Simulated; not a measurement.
Reaction (substitution at a C–S bond): `CSC(O)S` + `[NH2][Y]([NH2])[OH]` → `C[O][Y]([NH2])[NH2]` + `OC(S)S`

Gas-phase electronic energies from the program, PBE0-D4/def2-TZVP geometries. CBS: MP2 limit from def2 TZ/QZ plus the TZ coupled-cluster correction, frozen cores. DFT in def2-TZVPP. B3LYP here is the variant with VWN-RPA as its local correlation; programs differ in this. def2 core potentials past Kr. For Y outer-core shells are correlated without core-valence functions, which leaves a few kJ/mol of doubt a bond. Each species was taken in one conformer, which may not be the lowest.

Problem. Is it downhill or uphill in electronic energy at CCSD(T)/CBS, and by how much? (Estimate.)

Solution. The program gave: Uphill: ΔE = +0.54 eV.

Problem. What do these levels give: PBE-D4, ωB97M-V, B2PLYP, PBE0, B3LYP, HF/def2-TZVPP, SCS-MP2/def2-TZVPP, HF/def2-QZVPP, MP2/def2-QZVPP, HF/CBS(def2), MP2/CBS(def2), CCSD/CBS(def2)? (Best estimate.)

Solution. The program gave: PBE-D4 0.48, ωB97M-V 0.52, B2PLYP 0.46, PBE0 0.47, B3LYP 0.40, HF/def2-TZVPP 0.37, SCS-MP2/def2-TZVPP 0.50, HF/def2-QZVPP 0.36, MP2/def2-QZVPP 0.60, HF/CBS(def2) 0.36, MP2/CBS(def2) 0.63, CCSD/CBS(def2) 0.52 eV.

Largest T1 diagnostic among the species: 0.013.

The D4 term adds +0.06 eV with B3LYP and +0.03 eV with PBE0; it sums over pairs of atoms, weighted by their polarisabilities, and B3LYP, whose exchange is more repulsive, gets the larger term. In def2-TZVPP, CCSD(T) changes the Hartree–Fock value by +0.11 eV (the triples alone add +0.01 eV) and MP2 changes it by +0.19 eV.

Wall-clock times of runs on species here (8 to 12 atoms): PBE-D4/def2-TZVPP single point (4 runs), 2 to 8.5 s each; B97M-V/def2-TZVPP single point (3 runs), 7.5 to 22 s each; PBE0-D4/def2-TZVP relaxation (4 runs), 21 s to 3.3 min each; CCSD(T)/def2-TZVPP single point (4 runs), 64 s to 13 min each. They ran on 2 to 4 threads of various AMD EPYC, Arm Neoverse and Intel Xeon processors. The hosts were shared, so the times are rough. The program was a development build.
